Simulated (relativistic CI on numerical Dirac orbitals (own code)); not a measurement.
## Calculated levels, Hs10+

Computed by Dirac-Coulomb-Breit CI, separate exchange-only KLI orbitals for each configuration, a model potential for QED, unscaled Slater integrals (own radial code, finite nucleus).

Configuration list (outside the closed core [Xe] 4f14 5d10): 5f¹²6s²6p⁶, 5f¹⁴6s²6p⁴, 5f¹³6s²6p⁵, 5f¹²6s²6p⁵6d, 5f¹⁴6s6p⁵, 5f¹³6s²6p⁴6d, 5f¹⁴6p⁶, 5f¹³6s6p⁶, 5f¹³6s²6p⁴7s, 5f¹¹6s²6p⁶6d, 5f¹²6s²6p⁵6f, 5f¹²6s6p⁶6d, 5f¹³6s²6p⁴7p, 5f¹²6s²6p⁵7s, 5f¹³6s6p⁵6d, 5f¹³6p⁶7s. Levels of other configurations are missing.

The lowest level is 5f¹⁴6s²6p⁴ ³P2, with 68 % of that term; Hund's rules for 5f¹⁴6s²6p⁴ give ³P with J = 2, in agreement.

| No. | Configuration | Term | J | E (cm⁻¹) | % | Landé g | Lifetime (s) |
| --- | --- | --- | --- | --- | --- | --- | --- |
| 1 | 5f¹⁴6s²6p⁴ | ³P | 2 | 0 | 68 | 1.341 |  |
| 2 | 5f¹⁴6s²6p⁴ | ¹S | 0 | 25670 | 63 |  | 3.98e-01 |
| 3 | 5f¹³6s²6p⁵ | ³F | 4 | 75578 | 76 | 1.195 | 2.13e-02 |
| 4 | 5f¹³6s²6p⁵ | ¹F | 3 | 76171 | 50 | 1.118 | 2.22e-02 |
| 5 | 5f¹³6s²6p⁵ | ³G | 5 | 79671 | 100 | 1.199 | 7.23e+00 |
| 6 | 5f¹³6s²6p⁵ | ¹D | 2 | 95258 | 56 | 1.039 | 3.31e-03 |
| 7 | 5f¹³6s²6p⁵ | ³F | 3 | 108295 | 55 | 1.012 | 1.39e-03 |
| 8 | 5f¹³6s²6p⁵ | ³F | 2 | 116077 | 52 | 0.894 | 9.65e-04 |
| 9 | 5f¹³6s²6p⁵ | ³G | 4 | 123328 | 50 | 1.025 | 7.87e-04 |
| 10 | 5f¹³6s²6p⁵ | ³D | 1 | 125713 | 100 | 0.496 | 1.61e-03 |
| 11 | 5f¹²6s²6p⁶ | ³H | 6 | 172876 | 96 | 1.158 | 4.19e-03 |
| 12 | 5f¹²6s²6p⁶ | ³F | 4 | 179089 | 61 | 1.142 | 2.50e-03 |
| 13 | 5f¹²6s²6p⁶ | ¹D | 2 | 196830 | 51 | 1.000 | 9.88e-04 |
| 14 | 5f¹²6s²6p⁶ | ³H | 5 | 207091 | 100 | 1.031 | 7.95e-04 |
| 15 | 5f¹²6s²6p⁶ | ³F | 4 | 213209 | 35 | 1.024 | 7.83e-04 |
| 16 | 5f¹²6s²6p⁶ | ³F | 3 | 214835 | 100 | 1.082 | 7.87e-04 |
| 17 | 5f¹²6s²6p⁶ | ³P | 0 | 226680 | 73 |  | 7.96e-04 |
| 18 | 5f¹²6s²6p⁶ | ³P | 2 | 231508 | 57 | 1.143 | 5.12e-04 |
| 19 | 5f¹²6s²6p⁶ | ¹I | 6 | 238213 | 96 | 1.005 | 1.15e-03 |
| 20 | 5f¹²6s²6p⁶ | ³P | 1 | 241915 | 97 | 1.499 | 8.68e-05 |
| 21 | 5f¹²6s²6p⁶ | ³H | 4 | 246561 | 65 | 0.878 | 4.07e-04 |
| 22 | 5f¹²6s²6p⁶ | ¹D | 2 | 263029 | 46 | 1.019 | 9.48e-05 |
| 23 | 5f¹⁴6s²6p⁴ | ³P | 1 | 291328 | 97 | 1.500 | 1.92e-06 |
| 24 | 5f¹⁴6s²6p⁴ | ¹D | 2 | 304649 | 66 | 1.145 | 2.66e-06 |
| 25 | 5f¹²6s²6p⁶ | ¹S | 0 | 307774 | 72 |  | 1.37e-04 |
| 26 | 5f¹³6s²6p⁵ | ³D | 3 | 379256 | 57 | 1.210 | 1.59e-06 |
| 27 | 5f¹³6s²6p⁵ | ³G | 4 | 385033 | 39 | 1.075 | 1.57e-06 |
| 28 | 5f¹³6s²6p⁵ | ³G | 3 | 408732 | 74 | 0.820 | 1.70e-06 |
| 29 | 5f¹³6p⁴(3P)<4G°>6d | ⁵D° | 4 | 415129 | 52 | 1.364 | 8.94e-10 |
| 30 | 5f¹³6p⁴(1D)<2G°>6d | ³D° | 3 | 417268 | 43 | 1.397 | 2.59e-09 |

Energies count from the lowest computed level; ° marks odd parity; lifetimes are radiative, by E1, M1, E2, M2 decay to levels of this space only. Percentages are summed over parent terms; the parents shown are those of the largest component, closed shells are left out there, and <> holds an intermediate term.

The mean weight of the leading LS term, summed over parents, in these 30 levels is 68 %, and that of the leading jj configuration (from the same eigenvectors) 96 %, so jj coupling describes them better and the LS labels are nominal.

At this charge transitions that keep the count of f electrons are usually good to a few per cent. Terms inside the open d or f shell come out 10 to 20 % too wide with unscaled integrals. Levels and lines within the n = 5 or 6 shells can be off by up to 10 % or somewhat more, and those that change n by about 2 %, since core polarisation is missing. Levels that differ in their count of f electrons can be misplaced by several ten thousand cm⁻¹, since the correlation energy of f electrons is missing or only estimated; rates across such gaps can be off by orders of magnitude. The computed lowest level isn't the tabulated ground level, which NIST ASD gives as 5f12 3H6; for such ions that label comes from theory and may be the wrong one.

LS names give the leading component of a level, which can be under half, so a name can repeat, a term be missing and a line seem to break the LS rules.

The calculation behind this took 2.2 s of wall time on one thread (processor not recorded).
